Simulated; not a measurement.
Question: These are the eigenvalues of the occupied orbitals of an atom or ion with whole-number occupations (hartree). Method: Dirac Kohn-Sham, PBE, spin-unpolarised, spherical densities, finite nucleus; Fermi nuclear charge, rms radius of each element as measured or else 0.836 A^(1/3) + 0.57 fm; computed with a radial shooting solver on a logarithmic mesh with Libxc functionals.

1s1/2: -3624.729
2s1/2: -744.3383
2p1/2: -720.6961
2p3/2: -624.8208
3s1/2: -257.7341
3p1/2: -247.2633
3p3/2: -224.7630
3d3/2: -208.1307
3d5/2: -203.3239
4s1/2: -125.4460
4p1/2: -120.8613

Which element is it, and in what charge state? The configuration may be excited. Open shells, if any, fill j = l - 1/2 first.

Answer: Z = 85, astatine, charge +53: At53+ in [Ar] 3d10 4s2 4p2. The list shows which subshells hold electrons but not how many an open one holds; the 1s level, -3624.7 hartree, gives Z - s = 85.1 by -(Z - s)^2/2, which with screening and relativity narrows Z to a few neighbours, and the depths of the outer levels then fix element, charge and occupations together.

Cost: the calculation behind this took 0.06 s on one thread (processor not recorded).
